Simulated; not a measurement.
Total energies of C3H3F3O2, SMILES `COC(=O)C(F)(F)F`.

Cartesian coordinates in Å:
```
C 0.905 1.633 0.237
O -0.078 0.612 0.426
C 0.072 -0.461 -0.328
O 0.928 -0.660 -1.134
C -1.055 -1.472 -0.021
F -2.248 -0.933 -0.277
F -0.915 -2.556 -0.762
F -1.026 -1.828 1.264
H 0.637 2.428 0.928
H 0.881 1.991 -0.792
H 1.898 1.245 0.460
```

The species carries charge 0 and has multiplicity 1. Geometry: relaxed with PBE0-D4/def2-TZVP. Basis def2-TZVPP.

RPA on PBE orbitals: Hartree–Fock energy of these orbitals -563.54223 Eh, correlation -2.55019 Eh (frozen core).

```csv
functional,energy without D4 (Eh),D4 term (kJ/mol)
PBE0,-565.77560,-17.4
B2PLYP,-566.00135,–
```

Problem. Give the same for LDA (SPW92), PBE, revPBE, BLYP, r2SCAN, B97M-V, B3LYP, r2SCANh, r2SCAN0, HSE06 (plane-wave form), BHLYP, CAM-B3LYP, LC-ωPBE, ωB97X-V, ωB97M-V, PBE-QIDH. (Estimate.)

Solution. The program gave:
```csv
functional,energy without D4 (Eh),D4 term (kJ/mol)
LDA (SPW92),-562.35109,–
PBE,-565.77653,-20.8
revPBE,-566.16863,-73.5
BLYP,-566.26711,-46.7
r2SCAN,-566.09729,-5.4
B97M-V,-566.20285,–
B3LYP,-566.35085,-32.9
r2SCANh,-566.06381,-5.6
r2SCAN0,-566.01583,-6.2
HSE06 (plane-wave form),-565.75133,-16.0
BHLYP,-566.09699,-22.2
CAM-B3LYP,-566.18400,-17.2
LC-ωPBE,-566.02689,–
ωB97X-V,-566.17221,–
ωB97M-V,-566.20437,–
PBE-QIDH,-565.69879,–
```

B3LYP takes the VWN-RPA correlation (the form of Gaussian; ORCA's B3LYP/G). HSE06 is the plane-wave form, built on full-range PBE exchange. The double hybrids freeze the cores in their second-order part.

LC-ωPBE has ω = 0.4 bohr⁻¹.

Wall times of runs on this molecule (11 atoms): PBE0-D4/def2-TZVPP single point, 1.9 s; LC-wPBE/def2-TZVPP single point, 2.3 s; B97M-V/def2-TZVPP single point, 2.4 s; wB97M-V/def2-TZVPP single point, 4 s; PBE0-D4/def2-TZVP relaxation, 14 s; PBE0-D4/def2-TZVP vibrational analysis, 95 s. They ran on one NVIDIA H100 GPU, with 2 threads of AMD EPYC 7R13. The hosts and some GPUs were shared, so the times are rough. The program was a development build.
